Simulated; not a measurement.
Values are calculated unless marked as measured or tabulated.
Species: Mg2+. Configuration: [He] 2s2 2p4 3d2 (not the ground configuration). Level of theory: non-relativistic Kohn-Sham, PBE, spin-polarised, spherical densities, point nucleus; open shells are filled with parallel spins first (a radial shooting solver on a logarithmic mesh with Libxc functionals).

Normalised radial functions P(r) = r R(r), r in bohr:

| r | 2s up | 3d up |
|---|---|---|
| 0.004173 | 0.0869 | 0.0000 |
| 0.004705 | 0.0973 | 0.0000 |
| 0.005348 | 0.1097 | 0.0000 |
| 0.006029 | 0.1227 | 0.0000 |
| 0.006798 | 0.1370 | 0.0000 |
| 0.007665 | 0.1529 | 0.0000 |
| 0.008711 | 0.1715 | 0.0000 |
| 0.009822 | 0.1908 | 0.0000 |
| 0.01107 | 0.2118 | 0.0000 |
| 0.01249 | 0.2347 | 0.0000 |
| 0.01419 | 0.2611 | 0.0000 |
| 0.016 | 0.2879 | 0.0000 |
| 0.01804 | 0.3164 | 0.0000 |
| 0.02034 | 0.3465 | 0.0000 |
| 0.02312 | 0.3802 | 0.0001 |
| 0.02607 | 0.4128 | 0.0001 |
| 0.02939 | 0.4459 | 0.0001 |
| 0.03314 | 0.4787 | 0.0001 |
| 0.03766 | 0.5125 | 0.0002 |
| 0.04246 | 0.5418 | 0.0003 |
| 0.04788 | 0.5673 | 0.0004 |
| 0.05398 | 0.5873 | 0.0006 |
| 0.06135 | 0.6004 | 0.0008 |
| 0.06917 | 0.6026 | 0.0011 |
| 0.07799 | 0.5925 | 0.0016 |
| 0.08794 | 0.5675 | 0.0022 |
| 0.09995 | 0.5215 | 0.0031 |
| 0.1127 | 0.4578 | 0.0042 |
| 0.1271 | 0.3722 | 0.0057 |
| 0.1433 | 0.2635 | 0.0078 |
| 0.1628 | 0.1222 | 0.0107 |
| 0.1836 | -0.0327 | 0.0144 |
| 0.207 | -0.2059 | 0.0192 |
| 0.2334 | -0.3923 | 0.0254 |
| 0.2652 | -0.5973 | 0.0340 |
| 0.2991 | -0.7857 | 0.0444 |
| 0.3372 | -0.9594 | 0.0573 |
| 0.3802 | -1.1068 | 0.0734 |
| 0.4321 | -1.2228 | 0.0944 |
| 0.4872 | -1.2837 | 0.1183 |
| 0.5493 | -1.2927 | 0.1467 |
| 0.6193 | -1.2490 | 0.1797 |
| 0.7039 | -1.1491 | 0.2202 |
| 0.7936 | -1.0154 | 0.2630 |
| 0.8948 | -0.8562 | 0.3101 |
| 1.009 | -0.6867 | 0.3605 |
| 1.147 | -0.5112 | 0.4164 |
| 1.293 | -0.3644 | 0.4687 |
| 1.458 | -0.2433 | 0.5185 |
| 1.644 | -0.1513 | 0.5635 |
| 1.868 | -0.0837 | 0.6023 |
| 2.106 | -0.0439 | 0.6232 |
| 2.375 | -0.0209 | 0.6234 |
| 2.677 | -0.0089 | 0.5991 |
| 3.043 | -0.0031 | 0.5456 |
| 3.431 | -0.0010 | 0.4737 |
| 3.869 | -0.0003 | 0.3889 |
| 4.362 | -0.0001 | 0.3009 |
| 4.957 | 0.0000 | 0.2132 |
| 5.589 | 0.0000 | 0.1432 |
| 6.302 | 0.0000 | 0.0882 |
| 7.106 | 0.0000 | 0.0491 |
| 8.076 | 0.0000 | 0.0233 |
| 9.106 | 0.0000 | 0.0101 |

2s up: eigenvalue -138.93 eV, 1 radial node at r = 0.179 bohr, <r> = 0.650 bohr, 90 % of the charge inside 1.02 bohr. 3d up: eigenvalue -14.155 eV, 0 radial nodes, <r> = 2.65 bohr, 90 % of the charge inside 4.11 bohr.

The calculation behind this took 0.07 s on one thread of Arm Neoverse V2. The host was shared with other jobs.
